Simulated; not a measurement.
Results of a calculation; reference values are marked as such.
The berkelium ion Bk38+, 59 electrons, occupied as [Kr] 4d10 4f13 (the NIST ground configuration). Code: a radial shooting solver on a logarithmic mesh with Libxc functionals. Model: scalar-relativistic Kohn-Sham, SCAN, spin-polarised, spherical densities, finite nucleus; open shells are filled with parallel spins first (spin-orbit coupling, left out, can overturn this in heavy ions); meta-GGA in the generalised Kohn-Sham scheme; Fermi nuclear charge, rms radius 5.82 fm (estimated from 0.836 A^(1/3) + 0.57 fm).

Radial electron density D(r) = 4 pi r^2 rho(r):

r (bohr)  D(r) (e/bohr)  spin D(r)
0.001535          48.33  -0.000137
0.001731          55.11  -0.000155
0.001952          62.52  -0.000174
0.0022            70.53  -0.000194
0.002481          79.06  -0.000214
0.002797          87.98  -0.000235
0.003154          97.13  -0.000256
0.003556          106.3  -0.000275
0.004009          115.1  -0.000293
0.004521          123.3  -0.000310
0.005138          131.0  -0.000325
0.005793          136.7  -0.000338
0.006531          140.6  -0.000351
0.007364          142.4  -0.000368
0.008303          142.1  -0.000393
0.009362          139.7  -0.000434
0.01056           135.8  -0.000500
0.0119            131.1  -0.000604
0.01342           126.8  -0.000753
0.01513           124.1  -0.000959
0.01706           124.4   -0.00122
0.01923           128.7   -0.00153
0.02169           137.5   -0.00185
0.02465           151.1   -0.00214
0.02779           165.9   -0.00223
0.03133           179.9   -0.00198
0.03533           189.7   -0.00108
0.03983           192.6   0.000952
0.04491           187.8    0.00501
0.05063           176.6     0.0128
0.05709           163.4     0.0274
0.06437           153.6     0.0542
0.07258           151.9      0.102
0.08183           159.4      0.184
0.09226           172.4      0.319
0.104             183.3      0.530
0.1182            183.7      0.863
0.1333            170.1       1.29
0.1503            147.3       1.81
0.1695            125.5       2.41
0.1911            114.0       3.00
0.2154            115.3       3.48
0.2429            123.8       3.74
0.2739            128.9       3.70
0.3088            121.8       3.33
0.3482            101.3       2.71
0.3925            73.09       1.98
0.4426            45.36       1.28
0.503             22.89      0.695
0.5672            10.10      0.334
0.6395            3.704      0.135
0.721             1.111     0.0449
0.8129           0.2668     0.0119
0.9166          0.05010    0.00244
1.033          0.007139   0.000375

D(r) has 4 maxima, at r = 0.00766, 0.0392, 0.112, 0.274 bohr, and minima at 0.0159, 0.0697, 0.199 bohr, inside which lie 1.82, 10.79, 30.53 electrons.

Time and hardware: the run behind this took 0.21 s on one thread (processor not recorded).
